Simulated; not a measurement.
The terbium ion Tb+, 64 electrons, occupied as [Xe] 4f9 6s1.

All-electron calculation, scalar-relativistic Kohn-Sham, BLYP, spin-polarised, spherical densities, finite nucleus; open shells are filled with parallel spins first (spin-orbit coupling, left out, can overturn this in heavy ions); Fermi nuclear charge, rms radius 5.06 fm. Program: a radial shooting solver on a logarithmic mesh with Libxc functionals.

Energy parts (Ry):
part                       energy
total                 -23417.5875
kinetic                25201.1925
electron-nucleus      -57196.2130
Hartree                 9090.9086
exchange-correlation    -513.4755

Orbitals (lengths in bohr, moments of r in powers of bohr; <r^-3> diverges for s and p1/2):
| orbital | occ. | eigenvalue (Ry) | <r^-3> | <r> | <1/r> |
|---|---|---|---|---|---|
| 1s up | 1 | -3811.908 | - | 0.02151 | 73.09 |
| 1s down | 1 | -3811.908 | - | 0.02151 | 73.09 |
| 2s up | 1 | -632.2671 | - | 0.09150 | 16.97 |
| 2s down | 1 | -632.2636 | - | 0.09150 | 16.97 |
| 2p up | 3 | -561.9554 | 12100 | 0.08088 | 15.81 |
| 2p down | 3 | -561.9528 | 12100 | 0.08088 | 15.81 |
| 3s up | 1 | -140.5980 | - | 0.2395 | 6.234 |
| 3s down | 1 | -140.4627 | - | 0.2393 | 6.239 |
| 3p up | 3 | -118.9103 | 2555 | 0.2382 | 5.853 |
| 3p down | 3 | -118.7757 | 2559 | 0.2380 | 5.857 |
| 3d up | 5 | -90.61536 | 343.4 | 0.2166 | 5.553 |
| 3d down | 5 | -90.51187 | 344.0 | 0.2164 | 5.557 |
| 4s up | 1 | -28.30272 | - | 0.5415 | 2.628 |
| 4s down | 1 | -27.98951 | - | 0.5416 | 2.627 |
| 4p up | 3 | -21.16140 | 571.3 | 0.5737 | 2.412 |
| 4p down | 3 | -20.85167 | 570.4 | 0.5739 | 2.411 |
| 4d up | 5 | -11.35779 | 64.12 | 0.6237 | 2.125 |
| 4d down | 5 | -11.05336 | 63.92 | 0.6246 | 2.122 |
| 4f up | 7 | -0.77447 | 8.359 | 0.8862 | 1.522 |
| 4f down | 2 | -0.51357 | 7.941 | 0.9459 | 1.474 |
| 5s up | 1 | -4.00786 | - | 1.320 | 1.004 |
| 5s down | 1 | -3.84975 | - | 1.335 | 0.9906 |
| 5p up | 3 | -2.32569 | 73.85 | 1.563 | 0.8363 |
| 5p down | 3 | -2.20732 | 70.35 | 1.586 | 0.8215 |
| 6s up | 1 | -0.66714 | - | 3.700 | 0.3385 |
| 6s down | 0 | -0.61433 | - | 3.763 | 0.3339 |

The highest occupied level is 4f down at -6.988 eV. The configuration is held as typed, so some empty levels lie below it. Summed over all electrons, <r^2> = 54.95 bohr^2, which gives a Langevin (diamagnetic) susceptibility term of -43.5 x 10^-6 cm^3/mol. The spin density at the nucleus is 35.50 e/bohr^3 (1s 0.12, 2s -0.73, 3s -11.80, 4s 1.97, 5s 11.19, 6s 34.74).

Time and hardware: the run behind this took 0.4 s of wall time on one thread (processor not recorded).
